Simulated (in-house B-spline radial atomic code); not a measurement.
**Response and correlation of No²⁺**

Closed shell [Rn] 5f14. Computed with a B-spline radial code for spherical atoms: Dirac-Hartree-Fock, relativistic RPA (time-dependent Dirac-Hartree-Fock) for the response and second-order many-body perturbation theory for correlation, no-pair Dirac-Coulomb Hamiltonian, finite nucleus, speed of light scaled by 100 (non-relativistic limit).

Command:
```bash
python run_mb.py task.json out
```
Settings (nuclear radius in fm, box in bohr, cutoff in hartree):
```
basis_form          2
Z                   102
core_configuration  [Rn] 5f14
rms_radius          5.89892
mass_number         259
speed_of_light      13703.59991
box_radius          18.686
lmax                7
intervals           63
virtual_cutoff      260100.0
```

Cost of the run: 58 s on 1 thread of Arm Neoverse N1, on a shared host.

| multipole (bohr³, bohr⁵, bohr⁷) | uncoupled | coupled RPA |
| --- | --- | --- |
| dipole | 10.193 | 7.7882 |
| quadrupole | 18.941 | ? |
| octupole | 136.11 | 180.61 |

**Question.** What is the coupled quadrupole polarisability?

**Answer.** 22.683 atomic units, +20 % against the uncoupled value.

**Question.** Which subshells carry the dipole polarisability?

**Answer.** 6p3/2 50.9 %, 6p1/2 25.5 %, 5f7/2 13.1 %.

**Question.** What does the dipole shielding factor come to?

**Answer.** The dipole shielding factor is 0.981, against the exact N/Z = 100/102 = 0.980 of the non-relativistic theorem.

Dipole polarisability at imaginary frequency:

```
u (Eh)  α(iu) (bohr³)
     0          7.788
 0.104          7.721
  0.26          7.391
  0.52          6.454
 0.779          5.408
  1.04          4.479
  1.56          3.155
  2.08          2.344
   2.6          1.823
  3.64          1.212
   5.2         0.7565
  7.79         0.4217
  10.4         0.2699
  15.6         0.1409
    26        0.06167
    52        0.02008
```

**Question.** What dispersion coefficients follow for two such ions (the dispersion part alone)?

**Answer.** C6 = (3/π)∫α(iu)²du = 59.29 hartree·bohr⁶ and C8 = 937.5 hartree·bohr⁸.

Lowest J = 1 odd-parity excitations:

```csv
energy (eV),oscillator strength,leading channel,weight
16.052,2.08e-10,5f5/2 → d5/2,0.507
17.516,1.11e-09,5f5/2 → d5/2,0.454
18.09,0.0765,5f7/2 → d5/2,0.525
21.189,4.09e-09,6p3/2 → d3/2,0.504
23.64,4.7e-08,6p1/2 → d3/2,0.499
24.941,6.8e-07,6p1/2 → s1/2,0.657
25.398,0.738,6p3/2 → s1/2,0.661
27.047,3.73,6p3/2 → d5/2,0.492
```

Second-order correlation energy by the highest angular momentum of the excited pair (hartree): s -0.02375, p -0.2457, d -0.9591, f -1.806, g -2.527, h -0.8599, i -0.404, k -0.2009.

**Question.** What is the second-order correlation energy at the partial-wave limit?

**Answer.** The listed waves sum to -7.0264 hartree; extrapolating the increments as (l + 1/2)⁻⁴ gives -7.437 hartree, -2.02 eV per electron.
